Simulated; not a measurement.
System: HF2, charge -1, multiplicity 1. It need not be the lowest isomer of its formula. 
Geometry from a B3LYP-D3(BJ)/def2-TZVP optimisation:
SMILES: F.[F-]
```xyz
3

F      0.0000     0.0000    -1.1497
H      0.0000     0.0000     0.0000
F      0.0000     0.0000     1.1497
```
Charge -1, spin multiplicity 1.

Basis-set convergence of Hartree-Fock and CCSD(T) correlation energies (hartree) with the program. Valence correlation only, unless marked. Spin-orbit coupling is left out. Non-relativistic.

```tsv
basis	functions	E(HF)	E(corr, CCSD(T))	rough core time
aug-cc-pVDZ	55	-199.52584	-0.47599	under 20 s
aug-cc-pVTZ	115	-199.57696	-0.59368	under 20 s
aug-cc-pVQZ	206	-199.59063	-0.63474	40 s
```

Extrapolating the two largest sets (X = 3 and 4) as X^-3: E(corr) = (64·(-0.63474) - 27·(-0.59368))/37 = -0.6647 Eh, an estimate of the basis-set limit. The largest set recovers 95.5 % of it, the smallest 71.6 %.
